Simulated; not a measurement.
The curium ion Cm3+, configuration [Xe] 4f14 5d10 5f7 6s1 6p6 6f1 (not the ground configuration). Method: scalar-relativistic Kohn-Sham, exchange-only PBE, spin-polarised, spherical densities, finite nucleus; open shells are filled with parallel spins first (spin-orbit coupling, left out, can overturn this in heavy ions); Fermi nuclear charge, rms radius 5.8153 fm; computed with a radial shooting solver on a logarithmic mesh with Libxc functionals.

Unscreened Slater integrals over Kohn-Sham orbitals (eV). They are taken over the spin-up orbitals.

integral     value
F0(6f,6f)   5.4867
F2(6f,6f)   3.0035
F4(6f,6f)   2.0198
F6(6f,6f)   1.5007
F0(6f,5f)   7.0488
F2(6f,5f)   1.0970
F4(6f,5f)  0.42816
F6(6f,5f)  0.25772
G0(6f,5f)  0.28333
G2(6f,5f)  0.31869
G4(6f,5f)  0.24822
G6(6f,5f)  0.19441
F0(6f,6p)   6.8841
F2(6f,6p)   1.5592
G2(6f,6p)  0.30492
G4(6f,6p)  0.24300
F0(6f,6s)   6.9753
G3(6f,6s)  0.13366
F0(5f,5f)   21.373
F2(5f,5f)   10.724
F4(5f,5f)   7.0227
F6(5f,5f)   5.1614
F0(5f,6p)   17.179
F2(5f,6p)   7.7242
G2(5f,6p)   5.0129
G4(5f,6p)   3.7448
F0(5f,6s)   19.552
G3(5f,6s)   6.2015
F0(6p,6p)   15.265
F2(6p,6p)   8.3893
F0(6p,6s)   16.577
G1(6p,6s)   10.347
F0(6s,6s)   18.497

Derived for the open shells (J is the average intra-shell exchange parameter used in DFT+U). 5f: F4/F2 = 0.655, F6/F2 = 0.481, J = (286 F2 + 195 F4 + 250 F6)/6435 = 0.8899 eV. 6f: F4/F2 = 0.672, F6/F2 = 0.500, J = (286 F2 + 195 F4 + 250 F6)/6435 = 0.2530 eV.

Run time: the run behind this needed 0.3 s of wall time on one thread (processor not recorded).
